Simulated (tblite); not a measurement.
C4H4O3Si.
Bonds: O1–C2 (double), C2–C3 (double), C3–C4, C4–C5, C5–O6 (double), C5–Si7, Si7–O8, C3–O8. Hydrogens: H9, H10 on C4; H11, H12 on Si7.

Computed geometry: GFN2-xTB, gas phase.

Problem. List the bond lengths, angles and torsions at this level.

Solution. 
| bond | length (Å) |
| --- | --- |
| O1=C2 | 1.169 |
| C2=C3 | 1.301 |
| C3–C4 | 1.511 |
| C4–C5 | 1.526 |
| C5=O6 | 1.203 |
| C5–Si7 | 1.925 |
| Si7–O8 | 1.638 |
| C3–O8 | 1.385 |
| C4–H9, C4–H10 | 1.093 |
| Si7–H11, Si7–H12 | 1.455 |

Bonds in one row agree within 0.01 Å and their mean is given. A selection of angles:
| angle | degrees |
| --- | --- |
| O1–C2–C3 | 175.1 |
| C2–C3–C4 | 121.8 |
| C2–C3–O8 | 122.4 |
| C4–C3–O8 | 115.9 |
| C3–C4–C5 | 107.7 |
| C4–C5–O6 | 122.4 |
| C4–C5–Si7 | 107.0 |
| O6–C5–Si7 | 130.6 |
| C5–Si7–O8 | 92.7 |
| C3–O8–Si7 | 116.8 |

Torsions: C2–C3–C4–C5 180° (antiperiplanar); C3–C4–C5–O6 180° (antiperiplanar); C4–C5–Si7–O8 0° (synperiplanar); C5–Si7–O8–C3 0° (synperiplanar); C2–C3–O8–Si7 180° (antiperiplanar).

The 3 C–O bonds span 1.169 Å (O1=C2, drawn double) to 1.385 Å (C3–O8, drawn single), a spread of 0.216 Å. The 5-membered ring C3–C4–C5–Si7–O8 has internal angles of 92.7° to 116.8° (sum 540°, against 540° for a flat polygon); it is planar, 0.00 Å rms from its mean plane, widest ring torsion 0°. The 3 C–C bonds span 1.301 Å (C2=C3, drawn double) to 1.526 Å (C4–C5, drawn single), a spread of 0.225 Å. Si7 (oxygen-bound silicon) has angles from 92.7° to 116.7°. The 8 heavy atoms lie in one plane (0.001 Å rms).

Point group: Cs (tolerance 0.08 Å). Its GFN2-xTB frequencies are all real (lowest 18 cm⁻¹).

Time: 0.61 s of wall time. Hardware: one thread of an Intel Xeon at 2.50 GHz, no GPU, on a shared host. That covers the optimisation of the geometry.
